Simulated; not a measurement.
All-electron atom: Ac2+ in [Rn] 7s1. All-electron calculation, Dirac Kohn-Sham, BP86, spin-unpolarised, spherical densities, finite nucleus; Fermi nuclear charge, rms radius 5.6697 fm. Program: a radial shooting solver on a logarithmic mesh with Libxc functionals.

Normalised radial functions P(r) = r R(r) (large component), r in bohr:

r,5d5/2,6p3/2,7s1/2
0.0007726,0.0000,0.0006,0.0203
0.0009066,0.0000,0.0009,0.0226
0.001064,0.0000,0.0011,0.0251
0.001239,0.0000,0.0015,0.0276
0.001453,0.0000,0.0020,0.0305
0.001706,0.0001,0.0027,0.0334
0.001986,0.0001,0.0036,0.0363
0.00233,0.0001,0.0048,0.0394
0.002735,0.0002,0.0063,0.0424
0.003209,0.0003,0.0084,0.0453
0.003736,0.0005,0.0109,0.0476
0.004384,0.0008,0.0143,0.0495
0.005145,0.0013,0.0187,0.0505
0.005989,0.0019,0.0240,0.0503
0.007029,0.0030,0.0310,0.0487
0.008248,0.0046,0.0396,0.0451
0.009602,0.0068,0.0495,0.0395
0.01127,0.0104,0.0618,0.0309
0.01322,0.0157,0.0762,0.0195
0.01539,0.0231,0.0913,0.0059
0.01807,0.0342,0.1081,-0.0108
0.0212,0.0499,0.1247,-0.0291
0.02468,0.0704,0.1383,-0.0465
0.02896,0.0995,0.1477,-0.0627
0.03399,0.1377,0.1487,-0.0736
0.03957,0.1830,0.1383,-0.0761
0.04643,0.2398,0.1119,-0.0675
0.05449,0.3031,0.0675,-0.0454
0.06343,0.3633,0.0097,-0.0128
0.07444,0.4167,-0.0623,0.0297
0.08735,0.4450,-0.1342,0.0718
0.1025,0.4300,-0.1887,0.1014
0.1193,0.3600,-0.2065,0.1062
0.14,0.2183,-0.1739,0.0786
0.1643,0.0122,-0.0844,0.0190
0.1913,-0.2185,0.0400,-0.0538
0.2245,-0.4506,0.1782,-0.1217
0.2635,-0.6084,0.2750,-0.1502
0.3067,-0.6337,0.2858,-0.1214
0.36,-0.4951,0.1903,-0.0337
0.4224,-0.1949,0.0026,0.0845
0.4918,0.1897,-0.2080,0.1805
0.5771,0.6128,-0.3849,0.2174
0.6772,0.9579,-0.4414,0.1615
0.7884,1.1441,-0.3474,0.0314
0.9252,1.1637,-0.1077,-0.1415
1.086,1.0276,0.2120,-0.2849
1.264,0.8114,0.5089,-0.3386
1.483,0.5610,0.7382,-0.2787
1.741,0.3417,0.8362,-0.1073
2.026,0.1881,0.8038,0.1184
2.378,0.0866,0.6699,0.3598
2.791,0.0337,0.4876,0.5425
3.275,0.0108,0.3096,0.6252
3.812,0.0030,0.1758,0.6030
4.474,0.0006,0.0827,0.4946
5.25,0.0001,0.0322,0.3429
6.112,0.0000,0.0107,0.2046
7.172,0.0000,0.0026,0.0987
8.417,0.0000,0.0005,0.0389
9.798,0.0000,0.0001,0.0129
11.5,0.0000,0.0000,0.0031

5d5/2: eigenvalue -91.426 eV, 2 radial nodes at r = 0.166, 0.458 bohr, <r> = 0.974 bohr, 90 % of the charge inside 1.42 bohr. 6p3/2: eigenvalue -32.101 eV, 4 radial nodes at r = 0.0649, 0.183, 0.423, 0.979 bohr, <r> = 2.01 bohr, 90 % of the charge inside 2.89 bohr. 7s1/2: eigenvalue -14.831 eV, 6 radial nodes at r = 0.0163, 0.0667, 0.171, 0.377, 0.812, 1.88 bohr, <r> = 3.69 bohr, 90 % of the charge inside 5.20 bohr.

Time and hardware: the run behind this needed 0.17 s of wall time on one thread of Arm Neoverse V2. The host was shared with other jobs.
